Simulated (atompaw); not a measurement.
**Al (Z = 13): PAW (atompaw) pseudisation with PBEsol, scalar-relativistic reference atom.**

atompaw 4.2.0.5 was run on this input:

```
Al 13
GGA-PBESOL scalarrelativistic loggrid 1500 logderivrange -3 5 201
3 3 0 0 0 0
3 0 1.5
3 1 1.5
0 0 0
c
c
v
c
v
1
2.70 2.65 1.75 1.75
y
2.4
n
y
0.3
n
custom rrkj gramschmidtortho sinc
2 1 ultrasoft
1.85
2.70
2.70
2.70
PWSCFOUT
UPFDX 0.0125d0 UPFXMIN -7.d0 UPFZMESH 13.d0
END
```

Command:

```bash
atompaw < Al.input > Al.log
```

Resulting log (summary file):

```
Completed calculations for Al (AE)

 Exchange-correlation type: GGA, Perdew-Burke-Ernzerhof modified (PBEsol)

 Radial integration grid is logarithmic
 r0 =   6.0512684E-04 h =   7.8666489E-03   n =      1500 rmax =   8.0000000E+01

 Scalar relativistic calculation

 AEatom converged in  31 iterations
   nz     =  13.00
   delta  =       1.535407718615E-17

 All Electron Orbital energies:
  n  l      occupancy      energy
  1  0      2.0000000E+00 -1.1089421E+02
  2  0      2.0000000E+00 -7.9953050E+00
  3  0      1.5000000E+00 -5.9832446E-01
  2  1      6.0000000E+00 -5.1792626E+00
  3  1      1.5000000E+00 -2.2197845E-01

 Total energy
   Total                    :     -484.20582271722452

 ---
 Completed calculations for Al (SC)

 Exchange-correlation type: GGA, Perdew-Burke-Ernzerhof modified (PBEsol)

 Radial integration grid is logarithmic
 r0 =   6.0512684E-04 h =   7.8666489E-03   n =      1500 rmax =   8.0000000E+01

 Scalar relativistic calculation

 SCatom converged in   1 iterations
   nz     =  13.00
   delta  =       8.971277942374E-18

 Valence Electron Orbital energies:
  n  l      occupancy      energy
   3  0      1.5000000E+00 -5.9832446E-01
   3  1      1.5000000E+00 -2.2197845E-01

 Total energy
   Total                    :     -484.20582271744161
   Valence                  :      -38.03448188250584

 PAW parameters:
       lmax =            1
         rc =    2.7159787949378997
        irc =         1070
   rc_shape =    2.6526181539436871
    rc_vloc =    1.7618529891106398
    rc_core =    1.7618529891106398
   Vloc: Non norm-conserving form with l= 2;e=   1.0000E+00
   Projector type: RRKJ pseudization + Gram-Schmidt ortho.
   Sinc^2 compensation charge shape zeroed at   2.6526E+00

 Number of basis functions     4
 No.   n  nodes  l      Energy         Cp coeff         Occ
  1    3    2    0   -0.5983245E+00  0.1000000E+01  0.1500000E+01
  2  999    3    0    0.2400000E+01  0.1467434E+00  0.0000000E+00
  3    3    1    1   -0.2219784E+00  0.1000000E+01  0.1500000E+01
  4  999    2    1    0.3000000E+00  0.8555141E-02  0.0000000E+00

 Eigenvalues of overlap operator (in the basis of projectors):
    1        8.61838190E-02
    2        1.56563511E-01
    3        5.94942915E+00
    4        7.61430178E+00

 Orbital leakage outside PAW augmentation regions
   orb  is_core?  %out_of_sphere
   1 0    T          -0.00
   2 0    T           0.00
   3 0    F          36.65
   2 1    T           0.01
   3 1    F          62.10

 Summary of PAW energies
   Total valence energy     :    -38.03448438480712
   Smooth energy            :      0.78724380564138
   One center               :    -38.82172819044849
   Smooth kinetic           :      1.40591893314625
   Vloc energy              :     -0.60258519892899
   Smooth exch-corr         :     -1.61380723122104
   One-center xc            :    -34.18436132981217
```

The run took about 1.4 s on one core of a shared server CPU.
